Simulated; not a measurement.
Reactions of FGe$_{2}$H$_{5}$O, SMILES `[OH][GeH]([F])[GeH3]`.

Program: an electronic-structure code. Geometries: PBE0-D4/def2-TZVP. ΔE: electronic, gas phase. CCSD(T)/CBS is the MP2 limit (def2-TZVPP, def2-QZVPP) plus CCSD(T) − MP2 in def2-TZVPP, frozen cores. This one scheme is used for every species. DFT in def2-TZVPP. B3LYP here is the variant with VWN-RPA as its local correlation; programs differ in this. For Ge, Se outer-core shells are correlated without core-valence functions, which leaves a few kJ/mol of doubt a bond. Scalar relativity is left out up to krypton. Each species was taken in one conformer, which may not be the lowest.

```tsv
reaction	B2PLYP (eV)	PBE0-D4 (eV)	B3LYP-D4 (eV)	PBE-D4 (eV)	CCSD(T)/CBS(def2) (eV)
`[OH][GeH]([F])[GeH3]` + NH₃ → `[NH2][GeH]([OH])[F]` + GeH₄	-0.01	0.08	0.06	0.13	0.00
`[OH][GeH]([F])[GeH3]` + `Cl[CH2][GeH]([Cl])[Cl]` → `[OH][GeH]([F])[CH2]Cl` + `[Cl][GeH]([Cl])[GeH3]`	-0.11	-0.10	-0.10	-0.09	-0.11
`[OH][GeH]([F])[GeH3]` + `OC=[Se]` → `[OH][GeH]([OH])[F]` + `[GeH3][CH]=[Se]`	-0.35	-0.16	-0.21	-0.05	-0.47
`[OH][GeH]([F])[GeH3]` + H–F → `[F][GeH]([F])[GeH3]` + H₂O	-0.32	-0.30	-0.33	-0.31	-0.27
`[OH][GeH]([F])[GeH3]` → `[F][GeH]` + `[OH][GeH3]`	1.61	1.83	1.56	1.70	1.73
`[OH][GeH]([F])[GeH3]` + `NCCN` → `NC[CH2][GeH3]` + `[NH2][GeH]([OH])[F]`	-0.55	-0.46	-0.46	-0.39	-0.62
`[OH][GeH]([F])[GeH3]` → GeH₄ + `[OH][Ge][F]`	0.44	0.66	0.39	0.48	0.56
`[OH][GeH]([F])[GeH3]` + `OCBCl` → `ClBC[O][GeH3]` + `[OH][GeH2][F]`	0.13	0.28	0.19	0.33	0.16
`[OH][GeH]([F])[GeH3]` + `F[SiH3]` → `F[SiH2][GeH3]` + `[OH][GeH2][F]`	0.22	0.17	0.22	0.17	0.20
`[OH][GeH]([F])[GeH3]` → `[OH][GeH2][GeH2][F]`	0.31	0.31	0.30	0.30	0.33
```

Largest T1 diagnostic: 0.017, for `OC=[Se]`.

Wall times of runs on species here (2 to 13 atoms): PBE-D4/def2-TZVPP single point (24 runs), 0.2 to 3.3 s each on 2 to 4 threads; CCSD(T)/def2-TZVPP single point (24 runs), 0.25 s to 3.7 min each on 2 to 4 threads, plus one NVIDIA H100 GPU for 2 of the runs. They ran on various AMD EPYC, Arm Neoverse and Intel Xeon processors (where recorded). Some hosts and some GPUs were shared, so the times are rough. The program was a development build.
